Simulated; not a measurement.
Results of a calculation; reference values are marked as such.
Os, configuration [Kr] 4d10 4f14 5s2 5p4 5d6 6s2 6p2 (not the ground configuration). Code: a radial shooting solver on a logarithmic mesh with Libxc functionals. Model: scalar-relativistic Kohn-Sham, LDA (Slater exchange, Perdew-Wang correlation), spin-polarised, spherical densities, finite nucleus; open shells are filled with parallel spins first (spin-orbit coupling, left out, can overturn this in heavy ions); Fermi nuclear charge, rms radius 5.4126 fm.

Radial electron density D(r) = 4 pi r^2 rho(r):

```
   r/bohr * D(r) (the largest magnitude, 137, reaches the edge; | marks zero)
  0.00145 |     *
 0.001997 |        *
 0.002728 |             *
 0.003727 |                    *
 0.005091 |                           *
 0.007011 |                                   *
 0.009579 |                                        *
  0.01309 |                                         *
  0.01802 |                                      *
  0.02462 |                                    *
  0.03363 |                                           *
  0.04632 |                                                     *
  0.06328 |                                                      *
  0.08645 |                                            *
   0.1181 |                                              *
   0.1626 |                                                   *
   0.2222 |                                  *
   0.3035 |                           *
    0.418 |                                *
   0.5711 |                    *
   0.7802 |         *
    1.074 |     *
    1.468 |  *
    2.005 | *
     2.74 |*
    3.773 *
    5.154 *
    7.041 *
    9.697 *
```

D(r) has 4 maxima, at r = 0.0119, 0.0548, 0.153, 0.402 bohr, and minima at 0.0231, 0.0983, 0.282 bohr, inside which lie 1.90, 11.04, 29.90 electrons.

The run behind this needed 0.37 s of wall time on one thread of Arm Neoverse N1. The host was shared with other jobs, which can slow a run.
